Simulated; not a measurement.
Program: an electronic-structure code. Geometries: PBE0-D4/def2-TZVP. ΔE: electronic, gas phase. CBS: MP2 limit from def2 TZ/QZ plus the TZ coupled-cluster correction, frozen cores. This one scheme is used for every species. Functionals use def2-TZVPP. One conformer a species, not always the lowest.

Consider the substitution at a C–B bond: `BCSCF` + NH₃ → `NCSCF` + BH₃.

`BCSCF`:

Cartesian coordinates in Å:
```
B -1.019 -1.949 -0.068
C -0.511 -0.511 0.216
S 0.558 0.182 -1.054
C 1.043 1.703 -0.273
F 1.904 1.512 0.790
H -0.550 -2.632 -0.930
H -1.877 -2.395 0.636
H -1.335 0.169 0.457
H 0.063 -0.623 1.152
H 0.170 2.240 0.106
H 1.554 2.302 -1.031
```

NH₃:

```xyz
4

N    -0.091   -0.171    0.205
H     0.649   -0.598   -0.339
H    -0.833    0.071   -0.440
H     0.276    0.698    0.574
```

`NCSCF`:

Z-matrix (Å, degrees):
```
C
S 1 1.822
N 1 1.439 2 107.6
H 1 1.092 2 109.0 3 -117.8
H 1 1.097 2 106.9 3 124.8
C 2 1.778 1 99.7 3 -155.7
H 3 1.012 1 111.2 2 72.5
H 3 1.011 1 111.2 2 -166.0
F 6 1.383 2 113.2 1 74.1
H 6 1.093 2 111.2 1 -46.9
H 6 1.092 2 106.8 1 -166.7
```

BH₃:

```xyz
4

B     0.000    0.000    0.000
H    -0.188    1.050    0.536
H    -0.614   -0.964    0.344
H     0.802   -0.086   -0.880
```

Is it downhill or uphill in electronic energy at CCSD(T)/CBS, and by how much? (An estimate is asked.)

Computed: Uphill: ΔE = +91.3 kJ/mol.

What do these levels give: PBE, HF/def2-TZVPP, CCSD(T)/def2-TZVPP, HF/def2-QZVPP, MP2/def2-QZVPP, SCS-MP2/def2-QZVPP? (Estimate.)

The program gave: PBE 94.1, HF/def2-TZVPP 78.9, CCSD(T)/def2-TZVPP 88.3, HF/def2-QZVPP 79.2, MP2/def2-QZVPP 93.0, SCS-MP2/def2-QZVPP 87.5 kJ/mol.

Largest T1 diagnostic among the species: 0.011.

In def2-TZVPP, CCSD(T) changes the Hartree–Fock value by +9.5 kJ/mol (the triples alone add +0.6 kJ/mol) and MP2 changes it by +12.4 kJ/mol.

Wall times of runs on species here (4 to 11 atoms): PBE0-D4/def2-TZVPP single point (4 runs), 0.45 to 2.2 s each on 2 to 4 threads; CCSD(T)/def2-QZVPP single point (2 runs), 4.6 to 10 s each on 2 threads; PBE0-D4/def2-TZVP relaxation (4 runs), 2 to 40 s each on 2 to 4 threads; CCSD(T)/def2-TZVPP single point (4 runs), 0.85 s to 2 min each on 2 to 4 threads. They ran on AMD EPYC 7R13 or Arm Neoverse V2 (where recorded). Some hosts were shared with other jobs. The program was a development build.
